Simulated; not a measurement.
A nudged elastic band was laid between two geometries of BClFH$_{6}$NSi (11 atoms, charge 0, multiplicity 1).

Level of theory: RKS B3LYP-D4/6-31G*.

```yaml
movable_images: 5
climbing_image: yes
spring: 5.0 eV/Å²
optimiser: quadratic models (default)
start_path: through a guess of the saddle point
force_threshold: 0.05 eV/Å
iteration_limit: 60
end_points: relaxed
```

Initial state:

```xyz
11
Properties=species:S:1:pos:R:3
B 0.081 -0.090 0.299
H 0.251 0.576 1.288
Cl 1.398 0.237 -0.999
F -1.191 -0.099 -0.216
N 0.357 -1.680 0.737
H 0.447 -2.209 -0.136
Si 1.787 -1.946 1.846
H 1.857 -3.403 2.119
H 2.989 -1.469 1.144
H 1.488 -1.197 3.081
H -0.513 -1.997 1.176
```

Final state:

```xyz
11
Properties=species:S:1:pos:R:3
B 0.552 -0.533 -0.488
H -1.665 -0.407 2.760
Cl 1.744 0.794 -0.519
F -0.498 -0.448 -1.301
N 0.728 -1.629 0.370
H 0.000 -2.335 0.312
Si 2.048 -1.946 1.500
H 1.723 -3.252 2.130
H 3.349 -2.042 0.793
H 2.131 -0.892 2.540
H -1.163 -0.587 2.242
```

Problem. What changes between the two ends?

Solution. Bonds broken: B1–H2, N5–H11. Bonds formed: H2–H11. BClFH6NSi becomes BClFH4NSi + H2.

Problem. Give the energies along the band, and the barrier.

Solution. The forces met the threshold. The highest image is number 3 of 0 to 6, 41.6 kcal/mol above the first end and 48.2 kcal/mol above the last; the last end lies 6.6 kcal/mol below the first. Beside the main top the profile has a ripple of under 15 meV (maxima at images 1, 3), which may be a very shallow well or noise. Neighbouring images differ by up to 1.9 eV, so the band resolves the path poorly. A vibrational analysis at the climbing image gives one clearly imaginary mode, 1527i cm⁻¹: a first-order saddle point. The orbitals stay closed-shell, which can raise the energy where a bond breaks towards radicals; this wasn't checked here.

| image | path coordinate (Å) | energy (kcal/mol) | B1–H2 (Å) | N5–H11 (Å) | H2–H11 (Å) |
| --- | --- | --- | --- | --- | --- |
| 0 | 0.00 | 0.0 | 1.20 | 1.02 | 2.69 |
| 1 | 1.59 | 0.5 | 1.20 | 1.02 | 2.74 |
| 2 | 3.17 | 0.4 | 1.20 | 1.02 | 2.39 |
| 3 | 4.76 | 41.6 | 1.41 | 1.37 | 1.02 |
| 4 | 5.82 | -2.0 | 2.43 | 2.31 | 0.74 |
| 5 | 6.88 | -6.5 | 3.41 | 2.87 | 0.74 |
| 6 | 7.94 | -6.6 | 3.94 | 2.86 | 0.74 |

Problem. What is the geometry of the highest image?

Solution. 
```xyz
11
Properties=species:S:1:pos:R:3:forces:R:3
B 0.073 -0.295 0.155 -0.01 -0.01 -0.01
H -0.796 0.165 1.160 0.01 0.01 0.00
Cl 1.433 0.917 0.132 0.00 0.00 0.00
F -0.671 -0.431 -0.962 0.00 0.01 0.00
N 0.424 -1.650 0.844 0.00 0.00 -0.01
H -0.106 -2.414 0.428 0.00 0.00 0.01
Si 1.960 -2.096 1.617 0.01 0.00 0.00
H 1.754 -3.461 2.164 0.00 0.00 0.00
H 3.097 -2.114 0.666 0.00 0.00 0.00
H 2.224 -1.141 2.716 0.00 0.00 0.00
H -0.442 -0.756 1.415 -0.01 0.00 0.01
```

The band took 22 iterations and roughly 10 core-minutes.

The run took 5.4 min on 2 threads of Arm Neoverse V1, on a shared host, peak memory 0.21 GiB.
